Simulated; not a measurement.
Values are calculated unless marked as measured or tabulated.
Species: At3+. Configuration: [Hg] 6p2. Level of theory: scalar-relativistic Kohn-Sham, PBE, spin-polarised, spherical densities, finite nucleus; open shells are filled with parallel spins first (spin-orbit coupling, left out, can overturn this in heavy ions); Fermi nuclear charge, rms radius 5.5391 fm (a radial shooting solver on a logarithmic mesh with Libxc functionals).

Normalised radial functions P(r) = r R(r), r in bohr:

r,5d down,6s up,6s down
0.002271,0.0001,0.0744,0.0756
0.002644,0.0002,0.0805,0.0818
0.003053,0.0003,0.0861,0.0875
0.003555,0.0004,0.0916,0.0931
0.004105,0.0006,0.0961,0.0977
0.004779,0.0010,0.0999,0.1015
0.005564,0.0014,0.1020,0.1037
0.006425,0.0021,0.1021,0.1037
0.00748,0.0031,0.0993,0.1010
0.008708,0.0046,0.0931,0.0946
0.01006,0.0067,0.0832,0.0846
0.01171,0.0098,0.0680,0.0691
0.01363,0.0144,0.0473,0.0481
0.01574,0.0204,0.0227,0.0231
0.01832,0.0294,-0.0083,-0.0084
0.02133,0.0419,-0.0431,-0.0438
0.02464,0.0579,-0.0774,-0.0787
0.02868,0.0804,-0.1118,-0.1137
0.03339,0.1096,-0.1396,-0.1418
0.03856,0.1442,-0.1544,-0.1569
0.04489,0.1881,-0.1524,-0.1548
0.05226,0.2383,-0.1272,-0.1293
0.06036,0.2888,-0.0802,-0.0815
0.07026,0.3392,-0.0088,-0.0090
0.08115,0.3762,0.0709,0.0721
0.09447,0.3924,0.1520,0.1545
0.11,0.3717,0.2084,0.2118
0.127,0.3071,0.2188,0.2224
0.1479,0.1856,0.1699,0.1727
0.1721,0.0141,0.0606,0.0615
0.1988,-0.1764,-0.0781,-0.0795
0.2314,-0.3732,-0.2199,-0.2236
0.2694,-0.5199,-0.3046,-0.3095
0.3111,-0.5709,-0.2922,-0.2968
0.3622,-0.5011,-0.1683,-0.1707
0.4217,-0.2998,0.0409,0.0421
0.487,-0.0122,0.2576,0.2623
0.5669,0.3417,0.4260,0.4330
0.66,0.6801,0.4633,0.4701
0.7622,0.9275,0.3499,0.3537
0.8874,1.0689,0.0940,0.0926
1.033,1.0750,-0.2356,-0.2428
1.193,0.9738,-0.5370,-0.5481
1.389,0.7939,-0.7711,-0.7817
1.604,0.5968,-0.8741,-0.8792
1.867,0.4001,-0.8519,-0.8488
2.174,0.2408,-0.7224,-0.7137
2.511,0.1334,-0.5451,-0.5370
2.923,0.0628,-0.3528,-0.3489
3.402,0.0254,-0.1970,-0.1960
3.929,0.0091,-0.0978,-0.0976
4.574,0.0025,-0.0391,-0.0391
5.325,0.0005,-0.0126,-0.0128
6.15,0.0001,-0.0035,-0.0036
7.16,0.0000,-0.0007,-0.0007

5d down: eigenvalue -69.377 eV, 2 radial nodes at r = 0.174, 0.490 bohr, <r> = 1.11 bohr, 90 % of the charge inside 1.64 bohr. 6s up: eigenvalue -47.950 eV, 5 radial nodes at r = 0.0176, 0.0714, 0.184, 0.410, 0.928 bohr, <r> = 1.85 bohr, 90 % of the charge inside 2.64 bohr. 6s down: eigenvalue -46.363 eV, 5 radial nodes at r = 0.0176, 0.0714, 0.184, 0.410, 0.927 bohr, <r> = 1.84 bohr, 90 % of the charge inside 2.63 bohr.

Timing: the run behind this needed 0.33 s (wall time) on one thread (processor not recorded).
